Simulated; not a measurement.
Species: 3-fluorobut-3-enal, C₄H₅FO (charge 0, singlet). 
Structure (B3LYP-D3(BJ)/def2-TZVP minimum search):
```xyz
11

C     -1.9598    -0.3652    -0.6546
C     -0.9815    -0.0685     0.1812
F     -1.1389     0.9442     1.0734
C      0.3674    -0.6940     0.2898
C      1.4753     0.2397    -0.1686
O      2.4005    -0.1159    -0.8464
H     -1.8332    -1.1622    -1.3713
H     -2.8941     0.1764    -0.6333
H      0.4222    -1.6148    -0.2876
H      0.5605    -0.9314     1.3434
H      1.3825     1.2896     0.1722
```
Charge 0, spin multiplicity 1.

Property: atomisation energy (electronic, to ground-state atoms), in kcal/mol. Valence correlation only, unless marked. Open shells are spin-unrestricted. Spin-orbit coupling is left out. Non-relativistic. The coupled-cluster limit lacks core correlation, which all-electron functionals hold. CBS(X,Y): correlation extrapolated as X^-3; Hartree-Fock from the larger set. [CCSD(T)-MP2]/basis is that difference in the basis named.

```tsv
level	program	atomisation energy (kcal/mol)
PBE0-D3(BJ)/def2-TZVP	unnamed code + dftd3	1139.6
SCS-MP2/cc-pVTZ	unnamed code	1114.5
CCSD/cc-pVDZ	unnamed code	___
RI-MP2/CBS(cc-pVTZ,cc-pVQZ)+[CCSD(T)-MP2]/cc-pVTZ	unnamed code	___
```

Q: Complete the blanks.

A: 
- CCSD/cc-pVDZ, atomisation energy (kcal/mol): 1026.7
- RI-MP2/CBS(cc-pVTZ,cc-pVQZ)+[CCSD(T)-MP2]/cc-pVTZ, atomisation energy (kcal/mol): 1128.3
